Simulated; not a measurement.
A made-up structure of C$_{2}$H$_{5}$BN (charge -1), singlet:

```
atom    x (Å)    y (Å)    z (Å)
  B1   0.7664   0.4609  -0.4591
  N2  -0.0329   1.1621  -1.3082
  C3   0.5228  -0.6286   0.2773
  C4  -0.3105  -0.7824   1.3387
  H5   0.2848   2.0382  -1.7228
  H6  -0.9607   0.8393  -1.5827
  H7   1.1333  -1.5125   0.0290
  H8  -0.3412  -1.7222   1.8813
  H9  -0.9334   0.0362   1.6867
```

It is relaxed with PBE-D4/def2-SVPD and then PBE0-D4/def2-TZVPD. Atoms count as bonded within 1.22 times the sum of their covalent radii (H–H: 0.88 Å). The end point is not checked to be a true minimum.

Task: Does its bonding change? (Judge from chemistry; the calculation decides.)

Result: Computed: No: no bond forms or breaks.

Where it ends: The first stage lowers the energy by 0.83 eV in 9 steps. It ends as C₂H₅BN ([CH2][CH][B][NH2]), total charge -1:
B1  (0.860, 0.716, -0.354)
N2  (0.029, 1.182, -1.392)
C3  (0.478, -0.592, 0.340)
C4  (-0.323, -0.838, 1.408)
H5  (0.200, 2.032, -1.894)
H6  (-0.844, 0.724, -1.664)
H7  (0.995, -1.469, -0.073)
H8  (-0.436, -1.832, 1.836)
H9  (-0.830, -0.032, 1.933)
(Å)

Labels in which every atom is bracketed show which atoms are joined, not bond orders.

For scale, one of the runs: PBE0-D4/def2-TZVPD relaxation, 193 basis functions, launched by `dft run in.yaml --threads 2 --pin off --events-out ev --progress --plain --max-ram 4352MiB`. The run took about 37 s on 2 CPU threads of an Intel Xeon Platinum 8488C (shared host).
